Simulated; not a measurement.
A made-up structure of CH3BFSi (charge -1), closed shell:

```
7
angstrom
B -0.9188 1.3325 -0.0964
C -0.0738 0.1775 0.0570
Si 0.8346 -1.2131 -0.0555
F 0.4260 -2.6880 0.5318
H -1.5382 1.5747 -1.1156
H 0.6445 -1.5881 -1.4118
H 2.3155 -1.3266 -0.1275
```

It is relaxed with PBE-D4/def2-SVPD and then PBE0-D4/def2-TZVPD. Atoms count as bonded within 1.22 times the sum of their covalent radii (H–H: 0.88 Å). The end point is not checked to be a true minimum.

Problem. Does its bonding change? (Judge from chemistry; the calculation decides.)

Solution. By the calculation: No: no bond forms or breaks.

Where it ends: The first stage lowers the energy by 1.62 eV in 8 steps. It ends as CH₃BFSi ([BH][C][SiH2][F]), total charge -1:
```xyz
7
angstrom
B -0.9463 1.1589 -0.4011
C -0.1976 0.0580 -0.3271
Si 0.8396 -1.3448 -0.2988
F 0.4057 -2.5232 0.7568
H -1.6139 2.1350 -0.4637
H 0.9322 -2.1191 -1.5882
H 2.2701 -1.0957 0.1042
```

Labels in which every atom is bracketed show which atoms are joined, not bond orders.

For scale, one of the runs: PBE0-D4/def2-TZVPD relaxation, 184 basis functions, launched by `dft run in.yaml --threads 2 --pin off --events-out ev --progress --plain --max-ram 4352MiB`. Hardware: 2 CPU threads of an AMD EPYC 9R14, shared host. Wall time about 20 s.
